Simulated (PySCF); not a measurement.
Several orderings of computed values.

Species are written as SMILES; each is one conformer at its optimised geometry, gas phase, non-relativistic unless stated. Electronic properties by PySCF.

Dipoles, sizes and rotational constants follow the conformer. The torsions of the flexible species, by atom-mapped SMILES:
- `[O:1]=[CH:2][SiH2:3][C:4]([SiH3:5])([SiH3:6])[CH:7]=[O:8]`: O1–C2–Si3–C4 -118°, C2–Si3–C4–Si5 -68°, Si3–C4–C7–O8 120°
- `[CH3:1][CH2:2][C@@H:3]([CH3:4])[C@@H:5]1[C@H:6]([F:7])[C@@H:8]1[F:9]`: C1–C2–C3–C4 176°, C2–C3–C5–C6 165°
- `[CH2:1]=[CH:2]/[C:3](=[N:4]\[N:5]=[CH:6]\[CH2:7][CH3:8])[C:9]([F:10])([F:11])[F:12]`: C1–C2–C3–N4 179°, C3–N4–N5–C6 -105°, N5–C6–C7–C8 119°, C2–C3–C9–F10 179°
- `[O:1]=[C:2]1[CH:3]=[C:4]([CH2:5]/[CH:6]=[CH:7]\[Cl:8])[CH2:9][SiH2:10]1`: C3–C4–C5–C6 -107°, C4–C5–C6–C7 -112°
- `[H]/[N:4]=[C:3](/[CH2:2][CH3:1])[CH2:5][CH2:6][S:7][SiH3:8]`: C1–C2–C3–N4 4°, C2–C3–C5–C6 -116°, C3–C5–C6–S7 67°, C5–C6–S7–Si8 -94°
- `[CH3:1][O:2][c:3]1[c:4]([CH3:5])[n:6]([CH3:7])[n:8][n+:9]1[CH3:10]`: C1–O2–C3–C4 0°
- `[CH2:1]=[CH:2][CH2:3]/[CH:4]=[C:5]\[C:6]#[C:7][CH3:8]`: C1–C2–C3–C4 108°, C2–C3–C4–C5 112°
- `[CH3:1][S:2](=[O:3])(=[O:4])/[CH:5]=[CH:6]\[CH:7]1[CH2:8][CH2:9][CH2:10]1`: C1–S2–C5–C6 -177°, C5–C6–C7–C8 -161°

The conformers of `F[C@@H]1C[SiH2][Si@@](F)(N[SiH3])C1` aren't listed.

Problem. Rank by HOMO–LUMO gap, highest first (PBE0/pcSseg-1 at GFN2-xTB geometries).
A. `COc1c(C)n(C)n[n+]1C`
B. `[H]/N=C(/CC)CCS[SiH3]`
C. `C=C/C(=N\N=C\CC)C(F)(F)F`
D. `C(/Cl)=C/CC1=CC(=O)[SiH2]C1`
E. `CC[C@@H](C)[C@@H]1[C@H](F)[C@@H]1F`
F. `O=C[SiH2]C([SiH3])([SiH3])C=O`

Solution. E (8.86 eV), B (6.82 eV), A (6.16 eV), F (5.37 eV), C (5.24 eV), D (4.78 eV).

Problem. Rank by smallest rotational constant, highest first (GFN2-xTB).
A. `C=CC/C=[C]\C#CC` [radical]
B. `C=C/C(=N\N=C\CC)C(F)(F)F`
C. `[C@H]1([C@H](C)CC)[C@@H](F)[C@H]1F`
D. `O=C[SiH2]C([SiH3])([SiH3])C=O`
E. `[H]/N=C(/CC)CCS[SiH3]`

Solution. C (0.958 GHz), E (0.804 GHz), D (0.740 GHz), A (0.611 GHz), B (0.364 GHz).

Problem. Rank by dipole moment, lowest first (PBE0/pcSseg-1 at GFN2-xTB geometries).
A. `CS(=O)(=O)/C=C\C1CCC1`
B. `O=C[SiH2]C([SiH3])([SiH3])C=O`
C. `C=C/C(=N\N=C\CC)C(F)(F)F`
D. `CC[C@@H](C)[C@@H]1[C@H](F)[C@@H]1F`
E. `[H]/N=C(/CC)CCS[SiH3]`
F. `C1C(C/C=C\Cl)=CC(=O)[SiH2]1`

Solution. B (0.44 D), E (1.57 D), D (2.48 D), F (3.22 D), A (3.75 D), C (4.21 D).

Problem. Rank by HOMO energy, highest first (PBE0/pcSseg-1 at GFN2-xTB geometries).
A. `C1[Si@@](F)([SiH2]C[C@H]1F)N[SiH3]`
B. `CC[C@@H](C)[C@@H]1[C@H](F)[C@@H]1F`
C. `C(=C/Cl)/CC1C[SiH2]C(C=1)=O`
D. `C=C/C(=N\N=C\CC)C(F)(F)F`
E. `COc1c(C)n(C)n[n+]1C`

Solution. C (-6.55 eV), D (-6.94 eV), A (-7.32 eV), B (-7.95 eV), E (-11.48 eV).

Run times: 9 timed runs behind this (inputs of 17 to 22 atoms) took 41 s to 3.1 min of wall time each (median 71 s), on one thread of various AMD EPYC, Arm Neoverse and Intel Xeon processors (where recorded). Some hosts were shared, so the times are rough.
